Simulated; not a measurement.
Reactions of `CC(C)BCl`.

Calculated with an electronic-structure code (gas phase, PBE0-D4/def2-TZVP geometries, no zero-point term in ΔE). CCSD(T)/CBS adds triple-zeta CCSD(T) − MP2 to the extrapolated MP2 energy (def2 sets, frozen cores). This one scheme is used for every species. def2 core potentials past Kr. For Se, Te outer-core shells are correlated without core-valence functions, which leaves a few kJ/mol of doubt a bond. Scalar relativity is left out up to krypton. Each species was taken in one conformer, which may not be the lowest. Close contacts that the SMILES don't draw, and that count in the energies: O···B 1.66 Å in `BC(O)O`; O···B 1.70 Å in `BC(O)OBCl`.

(1) Order these by ΔE at CCSD(T)/CBS, lowest first. (An estimate is asked.)
A. `CC(C)BCl` + `OC(F)(F)F` → `FC(F)(F)OBCl` + propane
B. `CC(C)BCl` + `N=C=O` → `O=C=NBCl` + propane
C. `CC(C)BCl` + `BC(O)O` → `BC(O)OBCl` + propane
D. `CC(C)BCl` + `C[SeH]` → `C[Se]BCl` + propane
E. `CC(C)BCl` + `O[SiH2][SiH3]` → `[SiH3][SiH2]OBCl` + propane
F. `CC(C)BCl` + `N[Si](Cl)(Cl)Cl` → `CC(C)N[Si](Cl)(Cl)Cl` + `BCl`
G. `CC(C)BCl` + H₂Te → `ClB[TeH]` + propane

Largest T1 diagnostic: 0.018, for `N=C=O`.

Results:

(1) E (-139.3 kJ/mol), C (-124.3 kJ/mol), A (-113.9 kJ/mol), B (-103.2 kJ/mol), D (-81.6 kJ/mol), G (-61.6 kJ/mol), F (+57.4 kJ/mol).

Wall times of runs on species here: PBE0-D4/def2-TZVP vibrational analysis (15 runs), 1.5 s to 3.2 min each. They ran on 2 to 4 threads of various AMD EPYC and Arm Neoverse processors (where recorded), plus one NVIDIA H100 GPU for one of the runs. Some shared hosts and GPUs; development build.
